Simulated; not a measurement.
`CC(C)(C)N[SiH3]`, relaxed with RKS PBE-D4/def2-SVP from a rough embedded geometry. The force threshold is 0.03 eV/Å; the program also tests the step.

Charge 0, multiplicity 1.

Start:

```xyz
19

C    -1.495   -0.301   -0.592
C    -0.251    0.369    0.031
C    -0.298    1.815   -0.409
C    -0.285    0.417    1.571
N     0.997   -0.191   -0.468
Si    1.708   -1.735   -0.217
H    -2.392    0.159   -0.249
H    -1.502   -1.360   -0.217
H    -1.416   -0.353   -1.683
H     0.581    2.405   -0.054
H    -1.190    2.329   -0.092
H    -0.250    1.942   -1.532
H     0.570    0.791    2.043
H    -1.189    0.839    1.925
H    -0.367   -0.676    1.950
H     1.110   -0.012   -1.481
H     3.039   -1.735   -0.885
H     0.815   -2.739   -0.859
H     1.817   -1.963    1.219
```

| step | energy (eV) | largest force (eV/Å) | largest move (Å) |
| --- | --- | --- | --- |
| 1 | -13709.0555 | 4.317 | 0.000 |
| 2 | -13709.5541 | 0.964 | 0.165 |
| 3 | -13709.6201 | 0.407 | 0.060 |
| 4 | -13709.6281 | 0.146 | 0.133 |
| 5 | -13709.6362 | 0.041 | 0.065 |
| 6 | -13709.6421 | 0.058 | 0.164 |
| 7 | -13709.6450 | 0.183 | 0.195 |
| 8 | -13709.6493 | 0.093 | 0.035 |
| 9 | -13709.6528 | 0.060 | 0.104 |
| 10 | -13709.6549 | 0.054 | 0.098 |
| 11 | -13709.6558 | 0.042 | 0.061 |
| 12 | -13709.6561 | 0.015 | 0.025 |

End:

```xyz
19

C    -1.530   -0.252   -0.692
C    -0.285    0.399   -0.050
C    -0.263    1.906   -0.364
C    -0.318    0.189    1.473
N     0.952   -0.197   -0.586
Si    1.716   -1.683   -0.067
H    -2.471    0.196   -0.309
H    -1.556   -1.341   -0.482
H    -1.515   -0.119   -1.794
H     0.630    2.382    0.087
H    -1.171    2.412    0.023
H    -0.226    2.078   -1.460
H     0.572    0.640    1.953
H    -1.226    0.652    1.908
H    -0.343   -0.890    1.733
H     1.083    0.020   -1.579
H     2.795   -1.942   -1.085
H     0.818   -2.903   -0.010
H     2.340   -1.547    1.298
```

Hardware: 4 threads of an Arm Neoverse V2 on a shared host. Wall time 30 s, peak host memory 0.22 GiB.
